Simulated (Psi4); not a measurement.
The Psi4 input:
```
memory 2 GB

molecule mol {
0 2
  C     0.005961    1.318105   -0.607329
  S    -0.171148    0.115116    0.583727
  C     0.222020   -1.373632   -0.385197
  H     0.710619    1.157904   -1.399658
  H    -0.226497    2.316277   -0.297022
  H     0.132268   -2.225304    0.280552
  H    -0.483491   -1.459379   -1.206035
  H     1.237578   -1.298185   -0.762312
}

set basis 6-31g
set reference uks

energy('bhhlyp')
print_variables()
```

**Question.** What is the computed nuclear repulsion energy (BHHLYP/6-31G in Psi4)?

**Answer.** 104.3403 Eh

**Question.** Predict the total energy from BHHLYP/6-31G.

**Answer.** -477.2148 Eh

The total energy belongs to the state on which the SCF converged, which isn't shown to be the lowest; the nuclear repulsion energy depends only on the geometry.
